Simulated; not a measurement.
Reactions of C2H5BBrCl, SMILES `CBC(Cl)Br`.

Program: an electronic-structure code. Geometries: PBE0-D4/def2-TZVP. ΔE: electronic, gas phase. CBS: MP2 limit from def2 TZ/QZ plus the TZ coupled-cluster correction, frozen cores. This one scheme is used for every species. DFT in def2-TZVPP. Elements past krypton have def2 core potentials. For Br, Se, Te outer-core shells are correlated without core-valence functions, which leaves a few kJ/mol of doubt a bond. Scalar relativity is left out up to krypton. One conformer a species, not always the lowest. Close contacts that the SMILES don't draw, and that count in the energies: Br···B 2.46 Å in `CBC(Cl)Br`; S···B 2.17 Å in `CBC(F)S`; Se···B 2.35 Å in `CBC[SeH]`.

| reaction | r2SCAN-D4 (kcal/mol) | HF/CBS(def2) (kcal/mol) |
| --- | --- | --- |
| `CBC(Cl)Br` + `CC(O)=S` → `CBCC(O)=S` + `ClCBr` | 10.4 | 6.3 |
| `CBC(Cl)Br` + `N[SiH]1C=N1` → `CB[Si]1(N)C=N1` + `ClCBr` | 6.5 | 7.5 |
| `CBC(Cl)Br` + `F[SiH2]F` → `CB[SiH](F)F` + `ClCBr` | 13.4 | 8.4 |
| `CBC(Cl)Br` + HCl → `CBCl` + `ClCBr` | -17.8 | -24.7 |
| `CBC(Cl)Br` + `FCS` → `CBC(F)S` + `ClCBr` | 1.9 | 5.5 |
| `CBC(Cl)Br` + `OC[SeH]` → `CBC[SeH]` + `OC(Cl)Br` | -8.4 | -4.7 |
| `CBC(Cl)Br` + H–F → `FC(Cl)Br` + `BC` | 24.9 | 18.2 |
| `CBC(Cl)Br` + SiH₄ → `CBC([SiH3])Cl` + HBr | -11.4 | -14.8 |
| `CBC(Cl)Br` + H₂Te → `CB[TeH]` + `ClCBr` | -11.3 | -14.4 |
| `CBC(Cl)Br` + acetaldehyde → `CBC=O` + `CC(Cl)Br` | 12.6 | 8.1 |

Q: Give the CCSD(T)/CBS values in the same order. (An estimate is asked.)

A: The calculation gave: 10.0, 8.5, 13.3, -17.6, 3.2, -7.0, 28.6, -12.1, -12.6, 11.2 kcal/mol.

Largest T1 diagnostic: 0.018, for `CB[Si]1(N)C=N1`.

Wall times of runs on species here (2 to 13 atoms): PBE0-D4/def2-TZVPP single point (26 runs), 0.15 to 7 s each; r2SCAN-D4/def2-TZVPP single point (26 runs), 0.5 to 10 s each; PBE0-D4/def2-TZVP vibrational analysis (20 runs), 1.2 s to 5.1 min each; CCSD(T)/def2-TZVPP single point (26 runs), 0.25 s to 16 min each. They ran on 2 to 4 threads of various AMD EPYC, Arm Neoverse and Intel Xeon processors (where recorded). Some hosts were shared with other jobs. The program was a development build.
